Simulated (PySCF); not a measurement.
A mixed set of molecules.

All values: CAM-B3LYP/def2-SVPD (PySCF) at PBE0-D3(BJ)/def2-SVP geometries, gas phase, one conformer each. Core orbitals are frozen in the response; Δα² is half the sum of the squared differences of the principal polarisabilities. The calculation is non-relativistic, for bromine too.

Question: Rank by mean static polarisability, highest first.
A. `[CH3][Ti]([CH3])([Cl])[Cl]`
B. `FC(Cl)(Br)Br`
C. `C[S@](C[C@@H](CCC)C)=O`
D. `O=CCCCl`

Answer: C (16.73 Å³), A (13.77 Å³), B (10.49 Å³), D (8.04 Å³).

Question: Rank by HOMO energy, lowest first.
A. `[CH3][Ti]([CH3])([Cl])[Cl]`
B. `O=CCCCl`
C. `CCC[C@@H](C)C[S@@](C)=O`
D. `O1[C@H](CCl)C1`

Answer: A (-9.99 eV), D (-9.75 eV), B (-9.34 eV), C (-7.97 eV).

Question: Rank by HOMO–LUMO gap, lowest first.
A. `ClC[C@@H]1CO1`
B. `O=CCCCl`
C. `FC(Cl)(Br)Br`
D. `[CH3][Ti]([CH3])([Cl])[Cl]`
E. `CCC[C@@H](C)C[S@@](C)=O`

Answer: D (8.51 eV), C (8.84 eV), E (9.06 eV), B (9.43 eV), A (10.98 eV).

All values together:

| SMILES | formula | μ (D) | HOMO (eV) | LUMO (eV) | α (Å³) | Δα (Å³) | electrons | α per electron (Å³) | ΔSCF removal energy (eV) |
| --- | --- | --- | --- | --- | --- | --- | --- | --- | --- |
| ClC[C@@H]1CO1 | C3H5ClO | 0.52 | -9.75 | 1.23 | 7.85 | 2.15 | 48 | 0.164 | 10.73 |
| FC(Cl)(Br)Br | CBr2ClF | 0.50 | -9.85 | -1.02 | 10.49 | 3.16 | 102 | 0.103 | 10.88 |
| [CH3][Ti]([CH3])([Cl])[Cl] | C2H6Cl2Ti | 2.19 | -9.99 | -1.49 | 13.77 | 0.52 | 74 | 0.186 | 10.48 |
| CCC[C@@H](C)C[S@@](C)=O | C7H16OS | 4.01 | -7.97 | 1.09 | 16.73 | 5.29 | 82 | 0.204 | 8.67 |
| O=CCCCl | C3H5ClO | 2.07 | -9.34 | 0.09 | 8.04 | 3.11 | 48 | 0.167 | 10.37 |

Conformers: `[Cl:1][CH2:2][C@@H:3]1[CH2:4][O:5]1` with Cl1–C2–C3–C4 -92°; `[CH3:1][CH2:2][CH2:3][C@@H:4]([CH3:5])[CH2:6][S@@:7]([CH3:8])=[O:9]` with C1–C2–C3–C4 176°, C2–C3–C4–C5 61°, C3–C4–C6–S7 168°, C4–C6–S7–C8 -171°; `[O:1]=[CH:2][CH2:3][CH2:4][Cl:5]` with O1–C2–C3–C4 0°, C2–C3–C4–Cl5 180°.

By how much does the ΔSCF value exceed −ε(HOMO) over the species that have both?

By 0.49 to 1.03 eV, 0.84 eV on average, over 5 species.

Time and hardware: 5 timed runs behind this (TDDFT CAM-B3LYP/def2-SVPD; inputs of 5 to 25 atoms) took 96 s to 9.1 min of wall time each (median 1.7 min), on one thread of various Arm Neoverse and Intel Xeon processors (where recorded). Some hosts were shared with other jobs, which can slow a run.
